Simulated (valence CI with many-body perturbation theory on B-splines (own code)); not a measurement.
## Cf83+: calculated level list

Method: valence CI with perturbative core correlation (CI+MBPT): five valence electrons over a frozen Dirac-Fock core [Ne], a basis of 9 s, 9 p, 8 d, 6 f, 3 g, 1 h functions for each j, with the one-electron correlation potential Σ1 (screened to all orders), the two-electron term Σ2, the three-electron term Σ3, Breit, model QED; selected single and double excitations, second order for the rest (own B-spline code, finite nucleus).

No measured spectrum was set against this ion. As an estimate, large intervals hold to a few tenths of a per cent, small ones and those within an open d or f shell to about a per cent. Among the levels kept, up to 620 cm⁻¹ of a level comes from second order outside the variational space, and about a tenth of that is noise between levels of different J, which matters for small intervals.

Levels 46 to 53 of 53, with energies above the lowest level, (3s^2 3p1/2^2 3p3/2) J=3/2. "Leading %" is the weight of the configuration and term that name the level; weights of strongly mixed levels are sums over their largest components and can fall short. In the jj column 3d3/2^4 stands for four electrons in 3d with j = 3/2. Lifetimes count E1, E2, E3, M1 and M2 decay at the calculated energies, and are blank where another channel may lead or the interval is too uncertain; long ones can be off by a factor of two.

```csv
No.,Configuration,Term,J,E (× 10³ cm⁻¹),Leading %,Second component,g,Lifetime,Leading jj
46,3s2 3p 3d2,4G°,5/2,19358,15,13 % 3s2 3p 3d2 2F°,1.043,218 fs,3s^2 3p1/2 3d3/2 3d5/2 (68 %)
47,3s2 3p 3d2,4D°,3/2,19400,43,18 % 3s2 3p 3d2 2D°,1.128,437 fs,3s^2 3p1/2 3d3/2 3d5/2 (96 %)
48,3s2 3p 3d2,2H°,9/2,19433,56,31 % 3s2 3p 3d2 2G°,0.991,732 fs,3s^2 3p1/2 3d3/2 3d5/2 (99 %)
49,3s2 3p 3d2,4P°,1/2,19441,45,26 % 3s2 3p 3d2 4D°,1.691,580 fs,3s^2 3p1/2 3d3/2 3d5/2 (92 %)
50,3s 3p2 3d2,4P,1/2,19452,42,17 % 3s 3p2 3d2 6D,2.098,5.28 ps,3s 3p1/2^2 3d3/2^2 (99 %)
51,3s2 3p 3d2,4F°,5/2,19910,13,13 % 3s2 3p 3d2 4D°,1.134,14.0 fs,3s^2 3p1/2 3d3/2 3d5/2 (70 %)
52,3s2 3p 3d2,2F°,7/2,19928,41,24 % 3s2 3p 3d2 2G°,1.099,16.5 fs,3s^2 3p1/2 3d3/2 3d5/2 (82 %)
53,3s2 3p 3d2,2P°,3/2,20013,22,17 % 3s2 3p 3d2 4D°,1.298,14.0 fs,3s^2 3p1/2 3d3/2 3d5/2 (76 %)
```

The calculation behind this took 2.8 min of wall time on one thread of Arm Neoverse V1. The host was shared, so the time is rough.
